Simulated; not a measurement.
Reactions of `Cl[SiH2]C1BN1`.

Program: an electronic-structure code. Geometries: PBE0-D4/def2-TZVP. ΔE: electronic, gas phase. CCSD(T)/CBS adds triple-zeta CCSD(T) − MP2 to the extrapolated MP2 energy (def2 sets, frozen cores). This one scheme is used for every species. Functionals use def2-TZVPP. Each species was taken in one conformer, which may not be the lowest.

```tsv
reaction	CCSD(T)/CBS(def2) (eV)
`Cl[SiH2]C1BN1` + `CC(N)=O` → `CC(=O)N[SiH2]Cl` + `B1CN1`	?
`Cl[SiH2]C1BN1` + `NCS` → `NC(S)[SiH2]Cl` + `B1CN1`	0.05
`Cl[SiH2]C1BN1` + `C=CNC` → `C=CN[SiH2]Cl` + `CC1BN1`	?
`Cl[SiH2]C1BN1` + `CS[SiH](Cl)Cl` → `Cl[SiH2]S[SiH](Cl)Cl` + `CC1BN1`	-0.78
`Cl[SiH2]C1BN1` + `FCCF` → `[SiH3]C1BN1` + `FCC(F)Cl`	1.62
`Cl[SiH2]C1BN1` + `[NH2][AlH][CH2][SiH3]` → `[NH2][AlH][CH2][SiH2]Cl` + `[SiH3]C1BN1`	-0.05
`Cl[SiH2]C1BN1` + `NCF` → `FCN[SiH2]Cl` + `B1CN1`	-0.52
`Cl[SiH2]C1BN1` + `F[Si](F)(S)Cl` → `F[Si](F)(Cl)S[SiH2]Cl` + `B1CN1`	-0.63
`Cl[SiH2]C1BN1` + `CO[SiH](O)Cl` → `O[SiH](Cl)O[SiH2]Cl` + `CC1BN1`	?
`Cl[SiH2]C1BN1` + `BN` → `BN[SiH2]Cl` + `B1CN1`	-0.49
```

Problem. Fill in the missing values. (An estimate is asked.)

Solution. Computed: `Cl[SiH2]C1BN1` + `CC(N)=O` → `CC(=O)N[SiH2]Cl` + `B1CN1`: -0.64 eV; `Cl[SiH2]C1BN1` + `C=CNC` → `C=CN[SiH2]Cl` + `CC1BN1`: -1.04 eV; `Cl[SiH2]C1BN1` + `CO[SiH](O)Cl` → `O[SiH](Cl)O[SiH2]Cl` + `CC1BN1`: -1.88 eV.

Largest T1 diagnostic: 0.014, for `CC(N)=O`.

Wall times of runs on species here (6 to 12 atoms): PBE0-D4/def2-TZVPP single point (24 runs), 0.65 to 9.5 s each on 2 to 4 threads, plus one NVIDIA H100 GPU for 4 of the runs; PBE0-D4/def2-TZVP vibrational analysis (17 runs), 9 s to 8.4 min each on 2 to 4 threads. They ran on various AMD EPYC, Arm Neoverse and Intel Xeon processors (where recorded). Some hosts and some GPUs were shared, so the times are rough. The program was a development build.
